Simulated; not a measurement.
Trial structure: CH6F2Si2 (intended: SMILES F[SiH2][C@H](F)[SiH3]), flat 2D drawing with 0.05 A of noise.

```xyz
11

F     -3.3296    -0.1702    -0.0466
Si    -1.6509     0.0041     0.0124
C      0.0696    -0.1218     0.0700
F      0.0791     1.7045    -0.0360
Si     1.7202    -0.0298     0.0907
H     -1.6539    -1.5207    -0.0088
H     -1.7174     1.4172    -0.0324
H     -0.0256    -1.0281     0.0005
H      1.6697     1.3349    -0.1154
H      1.7294    -1.6148     0.1057
H      3.1093     0.0247    -0.0401
```
Charge 0, spin multiplicity 1.

Question: Describe the outcome of relaxing it with PBE0/def2-TZVP, restricted.

Answer: After 48 energy evaluations the energy has fallen by 309.8 kcal/mol and it ends as a complex of CH5FSi2 + FH (closest contact H7···H9 1.7 Å), SMILES F.F[SiH2]C=[SiH2]. Against the intended bonding: No longer counted as bonds: C3–F4 (1.83 → 4.27 Å) (as at the start), Si5–H9 (1.38 → 3.59 Å). Newly counted as bonds: F4–H9 (1.63 → 0.93 Å). The end point (C1): minimum of the loosely bound pieces.

Final geometry:
```xyz
11

F     -2.2236     0.3827     1.0677
Si    -1.3913    -0.1516    -0.1935
C     -0.0557    -1.2866     0.2717
F      0.7792     2.9003     0.1741
Si     1.5909    -0.8805     0.1022
H     -2.3864    -0.7440    -1.1182
H     -0.8018     1.0615    -0.8434
H     -0.3091    -2.2738     0.6507
H      0.0776     2.3724    -0.1234
H      2.6937    -1.8113     0.4280
H      2.0264     0.4310    -0.4158
```

Another start of this set ends 15.2 kcal/mol lower at this level (the intended structure, SMILES F[SiH2][C@H](F)[SiH3]; C1). Distances between the pieces and their soft modes are only loosely converged. Bonds are judged by distance (1.2 times the sum of covalent radii, 1.32 for bridging hydrogen, 1.5 where pieces are held stiffly; atoms across a flat four-ring of two O, N, S or halogen bridges, and doubly bridged s-block atoms, are not joined).
